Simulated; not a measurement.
N-methyl-N-silylpropan-2-amine (C₄H₁₃NSi), SMILES CC(C)N(C)[SiH3].

The structure is a stationary point at B3LYP-D3(BJ)/def2-SVP. Other conformers were not sampled.

Two levels are set side by side: PBE/def2-SVPD and CAM-B3LYP/def2-SVPD. Energy differences of separate SCF runs at the same geometry; the states with an electron removed or added have multiplicity 2 and 2. Differences are taken from unrounded values.

```json
[
 {"quantity": "vertical ionisation energy (eV)", "CAM-B3LYP": "8.21"},
 {"quantity": "vertical singlet–triplet gap (eV)", "CAM-B3LYP": "5.59"}
]
```

**Question.** What does PBE give, and how far is it from CAM-B3LYP? (An estimate is asked for; the answer gives what the named calculation found.)

**Answer.** 
```json
[
 {"quantity": "vertical ionisation energy (eV)", "PBE": "7.95", "PBE minus CAM-B3LYP": "-0.25"},
 {"quantity": "vertical singlet–triplet gap (eV)", "PBE": "4.95", "PBE minus CAM-B3LYP": "-0.65"}
]
```
